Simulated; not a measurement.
Reactions of ClGeH6NSi, SMILES `N[SiH2][GeH2][Cl]`.

Calculated with an electronic-structure code (gas phase, PBE0-D4/def2-TZVP geometries, no zero-point term in ΔE). CCSD(T)/CBS adds triple-zeta CCSD(T) − MP2 to the extrapolated MP2 energy (def2 sets, frozen cores). This one scheme is used for every species, atoms too. For atomizations the MP2-based limit and the directly extrapolated one differ by several kJ/mol either way, and by 10 to 25 for some Ge, Se and Sn compounds, so smaller differences from it don't rank the levels. DFT in def2-TZVPP. B3LYP here is the variant with VWN-RPA as its local correlation; programs differ in this. No spin–orbit coupling; open shells (•) take unrestricted orbitals. Spin–orbit coupling would lower the free atoms: a little for Cl, Si; clearly for Ge. Bonds to Ge, Se are less sure, by a few kJ/mol each and by 10 to 20 or more in all where they break to atoms, as the def2 sets lack core-valence functions. Scalar relativity is left out up to krypton. Each species was taken in one conformer, which may not be the lowest.

| reaction | ωB97X-V (kJ/mol) | B3LYP-D4 (kJ/mol) | MP2/CBS(def2) (kJ/mol) | ωB97M-V (kJ/mol) | CCSD(T)/CBS(def2) (kJ/mol) |
| --- | --- | --- | --- | --- | --- |
| `N[SiH2][GeH2][Cl]` + `[SiH3]Cl` → `N[SiH2][SiH2]Cl` + `[Cl][GeH3]` | 18 | 22 | 24 | 22 | 22 |
| `N[SiH2][GeH2][Cl]` + H₂Se → `[Cl][GeH2][SeH]` + `N[SiH3]` | -36 | -34 | -44 | -37 | -37 |
| `N[SiH2][GeH2][Cl]` + H₂S → `N[SiH2][GeH2][SH]` + HCl | 33 | 33 | 28 | 33 | 29 |
| `N[SiH2][GeH2][Cl]` + HCl → `Cl[SiH2][GeH2][Cl]` + NH₃ | -47 | -46 | -51 | -47 | -48 |
| `N[SiH2][GeH2][Cl]` → `Cl[SiH2][NH][GeH3]` | -34 | -28 | -43 | -35 | -38 |
| `N[SiH2][GeH2][Cl]` + `C[O][Al]([OH])[O]C` → `N[SiH2][GeH2][OH]` + `C[O][Al]([Cl])[O]C` | 18 | 25 | 21 | 21 | 20 |
| `N[SiH2][GeH2][Cl]` + H₂ → `[SiH3][GeH2][Cl]` + NH₃ | 20 | 24 | 30 | 23 | 22 |
| `N[SiH2][GeH2][Cl]` → Cl• + Ge• + 6 H• + N• + Si• | 3021 | 2985 | 3005 | 2994 | 3003 |

Largest T1 diagnostic: 0.012, for Si•.

Wall-clock times of runs on species here (2 to 13 atoms): PBE0-D4/def2-TZVPP single point (18 runs), 0.05 to 6.5 s each on 2 to 4 threads, plus one NVIDIA H100 GPU for one of the runs; B97M-V/def2-TZVPP single point (16 runs), 0.15 to 20 s each on 2 to 4 threads; PBE0-D4/def2-TZVP relaxation (18 runs), 0.15 s to 2.2 min each on 2 to 4 threads, plus one NVIDIA H100 GPU for one of the runs; PBE0-D4/def2-TZVP vibrational analysis (16 runs), 0.15 s to 3.8 min each on 2 to 4 threads. They ran on various AMD EPYC, Arm Neoverse and Intel Xeon processors (where recorded). Some hosts and some GPUs were shared with other jobs. The program was a development build.
